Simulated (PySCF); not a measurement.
SMILES CB(C)/C=[CH]/[Ge]([Cl])([Cl])[Cl] (GFN2-xTB optimised geometry):

```
17

Ge    -0.750    -1.022     0.000
Cl    -1.390     1.022     0.000
Cl     1.390    -1.022     0.000
Cl    -1.386    -1.856     1.869
C     -1.467    -2.026    -1.564
C     -0.708    -2.659    -2.450
B     -1.220    -3.496    -3.665
C     -2.148    -2.815    -4.737
C     -0.767    -4.997    -3.788
H     -2.545    -2.036    -1.631
H      0.368    -2.624    -2.300
H     -3.127    -2.640    -4.289
H     -1.784    -1.834    -5.036
H     -2.303    -3.409    -5.633
H     -1.511    -5.630    -4.265
H     -0.482    -5.452    -2.843
H      0.116    -5.030    -4.429
```

Computed with CAM-B3LYP/def2-SVP (PySCF).

What are the frontier orbital energies and the dipole moment?

HOMO-2 -10.18 eV, HOMO-1 -9.76 eV, HOMO -9.55 eV, LUMO -0.43 eV, LUMO+1 0.30 eV; dipole moment 3.50 D.

On the same geometry PySCF with PBE/def2-SVP gives HOMO-2 -7.38 eV, HOMO-1 -7.11 eV, HOMO -7.03 eV, LUMO -2.53 eV, LUMO+1 -1.81 eV; dipole moment 3.57 D.

Meta-Löwdin charges at CAM-B3LYP/def2-SVP: Ge1 0.84, Cl2 -0.26, Cl3 -0.26, Cl4 -0.26, C5 -0.28, C6 -0.15, B7 0.28, C8 -0.41, C9 -0.41, H10 0.11, H11 0.11, H12 0.12, H13 0.12, H14 0.10, H15 0.11, H16 0.11, H17 0.13.
